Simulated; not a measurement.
Th80+, configuration [Ne].

Method: non-relativistic Kohn-Sham, LDA (Slater exchange, Perdew-Wang correlation), spin-unpolarised, spherical densities, point nucleus; relativity is left out, which matters for an element this heavy; computed with a radial shooting solver on a logarithmic mesh with Libxc functionals.

Energy parts (eV):
total: -419474.03
kinetic: 419441.70
electron-nucleus: -859833.93
Hartree: 24763.24
exchange-correlation: -3845.04

Orbitals (lengths in bohr, moments of r in powers of bohr; r(90%) holds 90 % of the orbital's charge):
orbital  occ.  eigenvalue (eV)       <r^4>  r(90%)      <r>
1s          2        -103725.5   3.572e-07  0.0298  0.01680
2s          2        -23889.46  0.00005191   0.106  0.06930
2p          6        -23458.64  0.00003186  0.0937  0.05837

The highest occupied level is 2p at -23459 eV. The electron density at the nucleus is 5.114e+05 e/bohr^3.

Run time: the calculation behind this took 0.03 s of wall time on one thread (processor not recorded).
